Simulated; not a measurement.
A set of 12 reactions (redistribution), with CCSD(T)/CBS values in kJ/mol:

```csv
reaction,ΔE
`C[N](C)[Sn]([Cl])([N](C)C)[N](C)C` + `F[SiH3]` → `C[N](C)[SnH]([N](C)C)[N](C)C` + `F[SiH2]Cl`,5.6
`B[SiH2][SiH2]CF` + `COC[SiH2]F` → `B[SiH2]COC` + `FC[SiH2][SiH2]F`,28.5
`F[CH]([SiH3])[Al]([F])[Cl]` + `BOC(C)C` → `CC(C)[O][Al]([F])[Cl]` + `BC(F)[SiH3]`,-7.3
`CC(C)[O][MgH]` + `C[CH2][AlH2]` → `C[CH2][MgH]` + `CC(C)[O][AlH2]`,9.1
`C[SiH2]B(O)O` + `[SH][GeH2][Cl]` → `OB(O)Cl` + `C[SiH2][GeH2][SH]`,-60.5
`CN[SiH](N)O` + `[SiH3]SC[SiH2]Cl` → `N[SiH](O)S[SiH3]` + `CNC[SiH2]Cl`,19.5
`[OH][Ti]([F])([Cl])[Cl]` + `CC1=CC(C(F)(F)F)=[O+][Ti-]([OH])([OH])([F])[O]1` → `CC1=CC(C(F)(F)F)=[O+][Ti-]([OH])([Cl])([Cl])[O]1` + `[OH][Ti]([OH])([F])[F]`,3.7
`Cl[SiH]1CO1` + `[F][Ti]([F])([Cl])[I]` → `I[SiH]1CO1` + `[F][Ti]([F])([Cl])[Cl]`,4.9
`O[SiH2]N[SiH3]` + `CN([SiH2]Cl)[SiH](O)F` → `CN([SiH2]O)[SiH](O)F` + `[SiH3]N[SiH2]Cl`,-2.0
`C[Si](N)(O)Br` + `N[SiH2]S[SiH2]F` → `N[Si](N)(O)Br` + `C[SiH2]S[SiH2]F`,-12.2
`NB[Se][SiH3]` + `[Cl][GaH][Br]` → `[SiH3][Se][GaH][Cl]` + `NBBr`,-8.0
`O[SiH2]N[SiH2][SiH3]` + `CO[SiH](C)[SiH3]` → `C[SiH]([SiH3])[SiH3]` + `CO[SiH2]N[SiH2]O`,-28.4
```

Isolated molecules relaxed with PBE0-D4/def2-TZVP; ΔE leaves out vibrations. CCSD(T)/CBS adds triple-zeta CCSD(T) − MP2 to the extrapolated MP2 energy (def2 sets, frozen cores). This one scheme is used for every species. DFT in def2-TZVPP. B3LYP here is the variant with VWN-RPA as its local correlation; programs differ in this. def2 core potentials past Kr. For Br, Ga, Ge, I, Mg, Se, Sn, Ti outer-core shells are correlated without core-valence functions, which leaves a few kJ/mol of doubt a bond. Scalar relativity is left out up to krypton. Each species was taken in one conformer, which may not be the lowest. Close contacts that the SMILES don't draw, and that count in the energies: F···B 1.84 Å in `B[SiH2][SiH2]CF`.

Problem. Give the mean, mean absolute and largest difference (level minus CCSD(T)/CBS, kJ/mol) for: PBE-D4, r2SCAN-D4, B3LYP-D4, ωB97M-V, B3LYP, HF/def2-TZVPP, MP2/def2-TZVPP, CCSD(T)/def2-TZVPP, HF/def2-QZVPP, MP2/def2-QZVPP, SCS-MP2/def2-QZVPP, HF/CBS(def2), MP2/CBS(def2), CCSD/CBS(def2). (Best estimate.)

Solution. The calculation gave: 
```csv
level,mean,mean absolute,largest
PBE-D4,0.2,3.8,9.8
r2SCAN-D4,-0.5,3.3,8.9
B3LYP-D4,-0.1,1.4,-5.7
ωB97M-V,-0.2,2.4,6.1
B3LYP,-0.1,3.8,-11.4
HF/def2-TZVPP,-2.7,6.1,-41.2
MP2/def2-TZVPP,-0.3,2.7,9.2
CCSD(T)/def2-TZVPP,-0.4,1.9,-6.5
HF/def2-QZVPP,-2.3,6.2,-42.0
MP2/def2-QZVPP,0.0,1.7,6.9
SCS-MP2/def2-QZVPP,0.2,1.7,-6.9
HF/CBS(def2),-2.3,6.3,-42.2
MP2/CBS(def2),0.1,2.0,5.4
CCSD/CBS(def2),-0.9,1.5,-7.7
```

The largest T1 diagnostic in the set is 0.024, for `[F][Ti]([F])([Cl])[Cl]` (customary mark 0.02).

CCSD(T)/CBS is a level of theory with its own doubt, and the functionals carry their triple-zeta basis error, so these figures describe this set and don't rank the functionals.

Wall-clock times of runs on species here (4 to 29 atoms): PBE-D4/def2-TZVPP single point (48 runs), 0.65 to 8.5 s each on 2 to 11 threads, plus one NVIDIA H100 GPU for 10 of the runs; r2SCAN-D4/def2-TZVPP single point (48 runs), 1.4 to 17 s each on 2 to 11 threads, plus one NVIDIA H100 GPU for 10 of the runs; B97M-V/def2-TZVPP single point (30 runs), 2.8 to 29 s each on 2 to 11 threads, plus one NVIDIA H100 GPU for 4 of the runs; CCSD(T)/def2-QZVPP single point (3 runs), 7 to 14 s each on 2 threads, plus one NVIDIA H100 GPU for 2 of the runs; PBE0-D4/def2-TZVP relaxation (48 runs), 2.8 s to 2.4 min each on 2 to 11 threads, plus one NVIDIA H100 GPU for 13 of the runs; PBE0-D4/def2-TZVP vibrational analysis (26 runs), 7.5 s to 4.1 min each on 2 to 4 threads, plus one NVIDIA H100 GPU for 2 of the runs. They ran on various AMD EPYC, Arm Neoverse and Intel Xeon processors (where recorded). Some hosts and some GPUs were shared, and the program was a development build.
